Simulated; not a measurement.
Q: Bh, configuration [Rn] 5f14 6d6 7s1 (not the ground configuration). All-electron calculation, Dirac Kohn-Sham, RPBE, spin-unpolarised, spherical densities, finite nucleus; open shells are shared between the two j in proportion to 2j + 1; Fermi nuclear charge, rms radius 5.97 fm (estimated from 0.836 A^(1/3) + 0.57 fm). Program: a radial shooting solver on a logarithmic mesh with Libxc functionals. Some entries of the table are withheld. Estimate them.

orbital  occ.  eigenvalue (hartree)  <r^2> (bohr^2)
1s1/2       2             -6219.837       0.0001652
2s1/2       2             -1235.988        0.002366
2p1/2       2             -1201.354        0.001554
2p3/2       4             -893.0277        0.002704
3s1/2       2             -326.5440         0.01551
3p1/2       2             -309.9071             (1)
3p3/2       4             -236.1493             (2)
3d3/2       4             -210.0948         0.01443
3d5/2       6             -196.7810         0.01597
4s1/2       2             -90.53559         0.07005
4p1/2       2             -82.54256         0.06836
4p3/2       4             -61.92565         0.09292
4d3/2       4             -49.43442         0.08904
4d5/2       6             -45.94790         0.09622
4f5/2       6             -29.51046         0.08406
4f7/2       8             -28.50549         0.08726
5s1/2       2             -22.13230             (3)
5p1/2       2             -18.66838          0.2902
5p3/2       4             -13.00750          0.3935
5d3/2       4              -7.95467          0.4568
5d5/2       6              -7.13439          0.4960
6s1/2       2              -3.50634           1.246
6p1/2       2              -2.36452           1.481
6p3/2       4              -1.35459           2.235
5f5/2       6              -1.34850          0.7985
5f7/2       8              -1.19856          0.8444
7s1/2       1              -0.25218           9.831
6d3/2     2.4              -0.17432           5.530
6d5/2     3.6              -0.11715           6.989

A: 
(1) 3p1/2 <r^2> (bohr^2): 0.01364
(2) 3p3/2 <r^2> (bohr^2): 0.01962
(3) 5s1/2 <r^2> (bohr^2): 0.2770

The calculation behind this took 0.2 s of wall time on one thread (processor not recorded).
